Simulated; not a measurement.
Q: Th2+, 88 electrons, occupied as [Rn] 6d1 7s1 (not the ground configuration). Method: Dirac Kohn-Sham, PBE, spin-unpolarised, spherical densities, point nucleus; open shells are shared between the two j in proportion to 2j + 1; computed with a radial shooting solver on a logarithmic mesh with Libxc functionals. Some entries of the table are withheld. Estimate them.

| orbital | occ. | eigenvalue (eV) | <r^2> (bohr^2) | <r> (bohr) |
|---|---|---|---|---|
| 1s1/2 | 2 | -109831.6 | 0.0002780 | 0.01409 |
| 2s1/2 | 2 | -20355.13 | 0.004113 | 0.05842 |
| 2p1/2 | 2 | -19609.34 | 0.002849 | 0.04745 |
| 2p3/2 | 4 | -16174.45 | 0.004017 | 0.05741 |
| 3s1/2 | 2 | -5111.272 | 0.02660 | 0.1520 |
| 3p1/2 | 2 | -4773.662 | 0.02397 | (1) |
| 3p3/2 | 4 | -3986.892 | 0.03013 | (2) |
| 3d3/2 | 4 | -3450.035 | 0.02268 | 0.1390 |
| 3d5/2 | 6 | -3288.695 | 0.02432 | 0.1443 |
| 4s1/2 | 2 | -1295.809 | 0.1241 | 0.3314 |
| 4p1/2 | 2 | -1144.968 | 0.1243 | (3) |
| 4p3/2 | 4 | -942.2027 | 0.1525 | (4) |
| 4d3/2 | 4 | -701.2910 | 0.1530 | 0.3643 |
| 4d5/2 | 6 | -663.8120 | 0.1621 | 0.3753 |
| 4f5/2 | 6 | (5) | 0.1589 | 0.3676 |
| 4f7/2 | 8 | (6) | 0.1635 | 0.3731 |
| 5s1/2 | 2 | -296.6013 | (7) | 0.6979 |
| 5p1/2 | 2 | (8) | 0.5963 | 0.7287 |
| 5p3/2 | 4 | (9) | 0.7321 | 0.8077 |
| 5d3/2 | 4 | -109.1209 | 0.9475 | 0.9133 |
| 5d5/2 | 6 | -102.2848 | 1.007 | 0.9416 |
| 6s1/2 | 2 | -60.1194 | 2.617 | 1.532 |
| 6p1/2 | 2 | -43.5041 | 3.257 | 1.705 |
| 6p3/2 | 4 | -35.4845 | 4.105 | 1.914 |
| 6d3/2 | 0.4 | -16.3221 | (10) | 2.654 |
| 7s1/2 | 1 | -15.7604 | 13.79 | 3.523 |
| 6d5/2 | 0.6 | -15.6117 | (11) | 2.747 |

A: 
(1) 3p1/2 <r> (bohr): 0.1430
(2) 3p3/2 <r> (bohr): 0.1610
(3) 4p1/2 <r> (bohr): 0.3303
(4) 4p3/2 <r> (bohr): 0.3663
(5) 4f5/2 eigenvalue (eV): -347.8599
(6) 4f7/2 eigenvalue (eV): -338.3054
(7) 5s1/2 <r^2> (bohr^2): 0.5445
(8) 5p1/2 eigenvalue (eV): -239.2641
(9) 5p3/2 eigenvalue (eV): -192.8182
(10) 6d3/2 <r^2> (bohr^2): 8.010
(11) 6d5/2 <r^2> (bohr^2): 8.576

Cost: the calculation behind this took 0.39 s on one thread (processor not recorded).
